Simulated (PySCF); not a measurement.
## How methods differ on the ionisation energy of Fm⁸⁰⁺

Fm⁸⁰⁺ [Ar] 3d2 (3F) → Fm⁸¹⁺ [Ar] 3d1 (2D), as a difference of total energies. Calculation: PySCF 2.14, in an uncontracted even-tempered set (16 s from 30 bohr⁻², ratio 2.5; 13 p from 38 bohr⁻², ratio 2.5; 7 d from 38 bohr⁻², ratio 2.5; 4 f from 130 bohr⁻², ratio 2.7; 3 g from 200 bohr⁻², ratio 2.7); the spin-free X2C one-electron Hamiltonian (Gaussian nucleus). Correlated levels: outer shells: [Ne] frozen; virtual orbitals above 40 to 60 times the deepest correlated orbital energy dropped. The calculations carry no spin-orbit coupling.

```csv
method,ionisation energy (eV)
UHF,10912.4
LDA,10907.8
PBE,10910.5
PBE0,10911.4
r2SCAN,10914.2
BLYP,10911.4
PW91,10911.7
MP2 (outer shells),10912.2
SCS-MP2 (outer shells),10912.1
```

Spin-orbit coupling is strong in these open shells (close to jj coupling). The scalar numbers leave it out and a first-order estimate fails, so it can dominate the gap to the real levels.

Breit and QED terms and the two-electron picture change are absent.

For comparison: 11080 ± 150 eV (theoretical estimate listed by NIST; NIST Atomic Spectra Database, ionization energies).
